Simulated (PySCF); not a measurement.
A geometry optimisation, step by step.

CH7NSSiTe.
SMILES with atom numbers: `[CH3:1][S:2][Si@H:3]([NH2:4])[TeH:5]` (hydrogens: H6, H7, H8 on C1; H9 on Si3; H10, H11 on N4; H12 on Te5)

Method: PBE0-D3(BJ)/def2-SVP geometry optimisation, gas phase, def2 core potentials past Kr in PySCF; density fitting, grid level 1; the optimiser is geomeTRIC in internal coordinates, started from a GFN2-xTB structure with every atom displaced at random (about 0.01 Å). The frame can shift and turn from step to step; on so coarse a grid that alone can change the energy by a few meV, and forces under 0.02 eV/Å are noise.

Step 0: E = -28631.7666 eV, largest atomic force 2.388 eV/Å
```
atom  x, y, z in Å  |  force x, y, z in eV/Å
C1     -1.596   -1.055    0.410   -0.467   1.855  -0.418
S2     -0.665   -0.129    1.655    0.425  -0.031   0.095
Si3     0.937    0.603    0.433   -0.121  -0.273   0.851
N4      0.290    1.718   -0.677   -1.978   0.273   1.309
Te5     1.997   -1.099   -1.053    0.045  -0.012  -0.183
H6     -1.954   -0.335   -0.366    0.220  -0.560   0.243
H7     -0.988   -1.814   -0.027    0.547  -0.882  -0.513
H8     -2.454   -1.461    0.908   -0.695  -0.508   0.401
H9      1.843    1.167    1.475    0.208  -0.084  -0.034
H10    -0.378    2.409   -0.300    0.449  -0.527  -0.258
H11     0.830    2.119   -1.379    1.251   0.862  -1.684
H12     2.176   -2.151    0.206    0.115  -0.114   0.190
```

Step 1: E = -28631.9279 eV, largest atomic force 0.481 eV/Å
```
atom  x, y, z in Å  |  force x, y, z in eV/Å
C1     -1.673   -1.031    0.363    0.138  -0.228  -0.019
S2     -0.665   -0.217    1.643    0.011   0.024   0.033
Si3     0.917    0.591    0.463    0.004  -0.058  -0.003
N4      0.269    1.738   -0.656    0.283   0.179  -0.346
Te5     2.043   -1.109   -1.005   -0.013  -0.086   0.016
H6     -1.990   -0.317   -0.404   -0.035   0.083  -0.063
H7     -1.093   -1.844   -0.112   -0.148   0.134   0.077
H8     -2.554   -1.451    0.869    0.060   0.033  -0.036
H9      1.891    1.091    1.480   -0.027  -0.006   0.031
H10    -0.351    2.440   -0.270   -0.105   0.067   0.026
H11     0.839    2.142   -1.406   -0.194  -0.248   0.336
H12     2.404   -2.060    0.319    0.025   0.106  -0.053
```

Step 2: E = -28631.9432 eV, largest atomic force 0.100 eV/Å
```
atom  x, y, z in Å  |  force x, y, z in eV/Å
C1     -1.689   -1.006    0.357    0.004   0.017  -0.034
S2     -0.656   -0.247    1.651    0.007   0.000   0.007
Si3     0.919    0.565    0.469    0.009  -0.026  -0.014
N4      0.261    1.702   -0.653    0.005   0.099  -0.015
Te5     2.063   -1.119   -1.006   -0.065   0.015  -0.048
H6     -2.000   -0.259   -0.385    0.003  -0.007   0.012
H7     -1.141   -1.815   -0.147   -0.008   0.007   0.012
H8     -2.574   -1.418    0.860   -0.005   0.003  -0.008
H9      1.887    1.075    1.488   -0.007  -0.019   0.021
H10    -0.375    2.401   -0.280    0.002  -0.030  -0.026
H11     0.832    2.095   -1.397   -0.009  -0.064   0.045
H12     2.511   -2.004    0.327    0.065   0.004   0.048
```

Step 3: E = -28631.9568 eV, largest atomic force 0.274 eV/Å
```
atom  x, y, z in Å  |  force x, y, z in eV/Å
C1     -1.722   -0.964    0.348   -0.073   0.146   0.013
S2     -0.656   -0.289    1.663   -0.020  -0.005  -0.013
Si3     0.917    0.523    0.481    0.006   0.026  -0.009
N4      0.252    1.650   -0.647   -0.151  -0.050   0.223
Te5     2.076   -1.140   -1.005   -0.040  -0.012   0.033
H6     -2.012   -0.177   -0.362    0.017  -0.045   0.023
H7     -1.211   -1.772   -0.189    0.073  -0.085  -0.045
H8     -2.617   -1.362    0.841   -0.036  -0.018   0.011
H9      1.881    1.037    1.502    0.010  -0.031   0.005
H10    -0.401    2.345   -0.295    0.039  -0.040  -0.032
H11     0.827    2.026   -1.387    0.130   0.095  -0.189
H12     2.704   -1.905    0.334    0.044   0.019  -0.020
```

Step 4: E = -28631.9656 eV, largest atomic force 0.290 eV/Å
```
atom  x, y, z in Å  |  force x, y, z in eV/Å
C1     -1.762   -0.931    0.342   -0.058   0.125   0.038
S2     -0.678   -0.315    1.672   -0.043   0.005  -0.027
Si3     0.910    0.481    0.498   -0.005   0.055  -0.014
N4      0.254    1.606   -0.637   -0.134  -0.103   0.236
Te5     2.073   -1.168   -0.996   -0.047   0.016  -0.007
H6     -2.019   -0.123   -0.357    0.017  -0.041   0.013
H7     -1.278   -1.750   -0.203    0.067  -0.086  -0.050
H8     -2.675   -1.303    0.823   -0.028  -0.018   0.015
H9      1.874    0.984    1.523    0.017  -0.035  -0.003
H10    -0.410    2.303   -0.309    0.036  -0.018  -0.017
H11     0.838    1.960   -1.379    0.123   0.123  -0.207
H12     2.910   -1.772    0.306    0.053  -0.022   0.024
```

Step 5: E = -28631.9706 eV, largest atomic force 0.128 eV/Å
```
atom  x, y, z in Å  |  force x, y, z in eV/Å
C1     -1.780   -0.929    0.340   -0.014   0.038   0.020
S2     -0.707   -0.299    1.673   -0.031   0.009  -0.022
Si3     0.900    0.470    0.508   -0.009   0.043  -0.009
N4      0.265    1.606   -0.628   -0.037  -0.059   0.107
Te5     2.048   -1.186   -0.990   -0.009  -0.002   0.016
H6     -2.014   -0.136   -0.382    0.008  -0.014   0.004
H7     -1.296   -1.768   -0.177    0.028  -0.037  -0.019
H8     -2.705   -1.280    0.814   -0.014  -0.005   0.006
H9      1.873    0.950    1.536    0.011  -0.022  -0.002
H10    -0.392    2.311   -0.310    0.017  -0.010  -0.003
H11     0.856    1.948   -1.375    0.040   0.062  -0.091
H12     2.991   -1.715    0.275    0.012  -0.003  -0.006
```

Step 6: E = -28631.9725 eV, largest atomic force 0.047 eV/Å
```
atom  x, y, z in Å  |  force x, y, z in eV/Å
C1     -1.788   -0.938    0.337    0.016  -0.032   0.000
S2     -0.740   -0.270    1.670   -0.009   0.004  -0.002
Si3     0.891    0.471    0.515   -0.006   0.012  -0.002
N4      0.278    1.619   -0.618    0.043  -0.003  -0.020
Te5     2.016   -1.200   -0.983   -0.005  -0.002  -0.007
H6     -1.998   -0.170   -0.419   -0.002   0.007  -0.006
H7     -1.297   -1.800   -0.139   -0.008   0.010   0.006
H8     -2.727   -1.266    0.801    0.001   0.007  -0.005
H9      1.873    0.922    1.548    0.002  -0.002  -0.001
H10    -0.371    2.332   -0.302   -0.012   0.001   0.010
H11     0.871    1.953   -1.372   -0.024  -0.001   0.018
H12     3.028   -1.681    0.246    0.004  -0.003   0.009
```

Step 7: E = -28631.9727 eV, largest atomic force 0.038 eV/Å
```
atom  x, y, z in Å  |  force x, y, z in eV/Å
C1     -1.783   -0.943    0.334    0.010  -0.019  -0.004
S2     -0.745   -0.262    1.667   -0.003  -0.001   0.003
Si3     0.890    0.475    0.515   -0.003   0.001   0.000
N4      0.280    1.627   -0.616    0.030   0.011  -0.021
Te5     2.009   -1.199   -0.983    0.003  -0.002   0.004
H6     -1.988   -0.183   -0.431   -0.001   0.004  -0.003
H7     -1.289   -1.810   -0.129   -0.006   0.008   0.004
H8     -2.726   -1.266    0.795    0.000   0.005  -0.004
H9      1.873    0.921    1.549    0.001   0.001  -0.001
H10    -0.369    2.339   -0.296   -0.009  -0.006   0.004
H11     0.870    1.964   -1.370   -0.016  -0.005   0.019
H12     3.014   -1.690    0.249   -0.005   0.003  -0.001
```

Step 8: E = -28631.9728 eV, largest atomic force under 0.02 eV/Å
```
atom  x, y, z in Å  |  force x, y, z in eV/Å
C1     -1.779   -0.947    0.328   -0.001   0.000  -0.005
S2     -0.750   -0.258    1.664    0.003  -0.004   0.005
Si3     0.889    0.478    0.517   -0.003  -0.004   0.001
N4      0.282    1.632   -0.612    0.008   0.012  -0.005
Te5     2.006   -1.199   -0.980    0.004  -0.001   0.003
H6     -1.976   -0.193   -0.445    0.002  -0.001  -0.002
H7     -1.285   -1.820   -0.124   -0.001   0.001   0.001
H8     -2.727   -1.262    0.784   -0.001   0.001  -0.003
H9      1.872    0.920    1.553    0.000   0.003   0.000
H10    -0.371    2.340   -0.290   -0.006  -0.007  -0.001
H11     0.870    1.974   -1.365   -0.001  -0.002   0.008
H12     3.007   -1.693    0.254   -0.002   0.002  -0.001
```

Problem. Summarise the path.

Solution. The energy falls by 0.2062 eV from step 0 to step 8; nine tenths of that is first reached at step 3. It falls at every step. The largest force goes from 2.388 to under 0.02 eV/Å. Among the bonds N4–H11 changes most, from 0.972 to 1.014 Å; the atoms move by 0.332 Å rms after alignment.

Problem. Follow the three bonds and two angles with the largest change from start to end.

Solution. 
```
step  E above end (eV)  largest force (eV/Å)  N4–H11 (Å)  C1–H7 (Å)  Si3–N4 (Å)  Te5–Si3–H9 (°)  N4–Si3–H9 (°)
   0            0.2062                 2.388       0.972      1.067       1.700           114.5          116.1
   1            0.0449                 0.481       1.025      1.105       1.728           109.4          117.6
   2            0.0295                 0.100       1.016      1.100       1.728           109.5          117.7
   3            0.0159                 0.274       1.009      1.096       1.728           109.5          118.0
   4            0.0071                 0.290       1.009      1.096       1.728           109.3          118.4
   5            0.0022                 0.128       1.012      1.098       1.727           108.9          118.8
   6            0.0003                 0.047       1.015      1.100       1.726           108.6          119.1
   7            0.0001                 0.038       1.015      1.100       1.726           108.6          119.1
   8            0.0000            under 0.02       1.014      1.100       1.726           108.6          119.1
```

The cost below is that of the whole optimisation. On an Arm Neoverse V1 with one thread, shared host, this took 73 s and 0.54 GiB of memory at its peak.
